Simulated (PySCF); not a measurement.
Bonds: Cu1-C2 1.832 Å, Cu1-Br8 2.227 Å, C2-N3 1.165 Å, N3-C4 1.406 Å. C4 carries H5, H6, H7.

Geometry: PBE0-D3(BJ)/def2-SVP; GIAO shifts from PySCF 2.14.0 with density-fitted response routines, gas phase, non-relativistic, averaged over equivalent atoms.

At PBE0/pcSseg-1 (pcSseg-2 on Cu) (180 basis functions, 30 s wall time on 1 thread of an Intel Xeon Platinum 8488C, shared host):
```csv
atoms,δ (ppm)
C2,143.8
C4,26.3
N3,163.1
H5/H6/H7,3.34
Br8,-336.1
```

Referencing at the same level of theory: $^{13}$C (184.41 ppm), $^{1}$H (31.27 ppm) against TMS; $^{15}$N (265.67 ppm) against NH3; $^{79}$Br (2584.45 ppm) vs HBr.

Predict the values at PBE/pcSseg-1 (pcSseg-2 on Cu) on the same geometry.

## Answers


```json
{"atoms": "C2", "δ at PBE/pcSseg-1 (pcSseg-2 on Cu)": "131.9", "change": "-11.9"}
{"atoms": "C4", "δ at PBE/pcSseg-1 (pcSseg-2 on Cu)": "25.9", "change": "-0.4"}
{"atoms": "N3", "δ at PBE/pcSseg-1 (pcSseg-2 on Cu)": "153.2", "change": "-9.9"}
{"atoms": "H5/H6/H7", "δ at PBE/pcSseg-1 (pcSseg-2 on Cu)": "3.29", "change": "-0.05"}
{"atoms": "Br8", "δ at PBE/pcSseg-1 (pcSseg-2 on Cu)": "-231.1", "change": "+105.0"}
```

Referencing at the same level of theory: TMS for $^{13}$C (180.03 ppm) and $^{1}$H (31.20 ppm); $^{15}$N (265.06 ppm) vs NH3; $^{79}$Br (2551.78 ppm) vs HBr.

The largest change is at Br8 (bromine bonded to Cu). Cost: 180 basis functions, 28 s wall time on 1 thread of an Intel Xeon Platinum 8488C, shared host.

Relativistic effects, spin–orbit coupling among them, are left out; they matter for Br and for the light atoms bonded to it. Experimental scales use liquid or dissolved standards, which lie at an offset from isolated NH3 (liquid NH3: subtract about 20 ppm). Unscaled 15N shifts of sp2 nitrogen come out 20 to 40 ppm too high even then.
